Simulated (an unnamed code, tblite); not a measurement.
Removing and adding an electron: C12H8ClI (relaxed from a model of dibenziodolium chloride, whose bonding it doesn't keep). Charge 0, multiplicity 1. Geometry: r2SCAN-D4/def2-SVP. The unnamed code, gas phase; energy differences of separate SCF runs; the oxidised species was run as a doublet alone; the reduced species was run as a doublet alone.

```tsv
atom	x (Å)	y (Å)	z (Å)
Cl1	-0.368	-2.732	-0.389
C2	-0.076	-1.256	3.327
C3	0.085	0.114	3.102
C4	0.112	0.605	1.796
C5	-0.014	-0.254	0.693
C6	-0.186	-1.627	0.946
C7	-0.215	-2.132	2.248
I8	2.964	-0.551	-0.775
C9	1.151	0.267	-1.505
C10	1.135	0.793	-2.801
C11	-0.042	1.355	-3.302
C12	-1.192	1.394	-2.510
C13	-1.163	0.867	-1.219
C14	0.005	0.289	-0.691
H15	-0.097	-1.651	4.347
H16	0.192	0.802	3.945
H17	0.246	1.675	1.610
H18	-0.348	-3.205	2.403
H19	2.039	0.765	-3.414
H20	-0.052	1.763	-4.317
H21	-2.115	1.834	-2.899
H22	-2.061	0.886	-0.594
```

In the def2 sets I takes a core potential; there is no spin–orbit coupling. The xTB rows come from tblite. HOMO above LUMO, or a gap near zero within one spin, warns that the state may not be the lowest or that an electron is smeared out.

```
            level  −HOMO (eV)  vertical IE (eV)  −LUMO (eV)  vertical EA (eV)  HOMO–LUMO gap (eV)  IE − EA (eV)                                                                                                               remarks
         GFN1-xTB       11.11             13.57        7.51              5.23                3.60          8.34                                                                                                                     –
         GFN2-xTB       10.78             12.98        6.90              4.66                3.88          8.33                                                                                                                     –
 PBE-D4/def2-TZVP        5.81              8.01        1.78             -0.14                4.03          8.15  HOMO above zero (-1 doublet), gap within one spin near zero (+1 doublet), gap within one spin near zero (-1 doublet)
PBE0-D4/def2-TZVP        6.80              8.35        0.90             -0.38                5.91          8.73                                                                                          HOMO above zero (-1 doublet)
```

Relaxing the reduced species (r2SCAN-D4/def2-SVP) changes its energy by -0.70 eV at PBE-D4/def2-TZVP, so the adiabatic electron affinity to this nearest minimum is 0.56 eV. On the way the bond I8–C9 breaks. At PBE0-D4/def2-TZVP it is 0.52 eV.     A HOMO above zero means that the electron is unbound at that level or that self-interaction error raises the level; the energy of removing that electron tells which. Raw xTB energy differences between charge states are shifted by several eV; the methods need an empirical correction for them. Sets without diffuse functions give affinities that are too small. A negative affinity means that the extra electron isn't bound; its size then hangs on the basis.

Wall time of the runs with 22 atoms in the input: PBE-D4/def2-TZVP single point in the unnamed code (4 runs), 17 to 89 s each on 4 threads; PBE0-D4/def2-TZVP single point in the unnamed code (3 runs), 35 s to 4.9 min each on 4 threads. They ran on Arm Neoverse V1. Each time covers all that its run computed. The hosts were shared with other jobs. The unnamed code was a development build.
